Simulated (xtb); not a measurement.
O$_{2}$Zr (SMILES [O]=[Zr]=[O]), singlet, from a rough starting geometry (GFN-xTB shapes and energies of metal compounds can be far from the true ones).

Input for xtb:
```
$ xtb mol.xyz --gfn 2 --opt vtight --json

# file mol.xyz
3

Zr     0.01122022    -0.00747082    -0.04294345
O      1.41587332     0.27437981    -1.16812804
O     -1.30853011    -0.23419736     1.10817236
```

Question: What does this run give for the total energy at the end of the optimisation, dipole moment, HOMO-LUMO gap?

Answer: 
- total energy at the end of the optimisation: -9.610512 Ha
- dipole moment: 9.82 D
- HOMO-LUMO gap: 2.07 eV
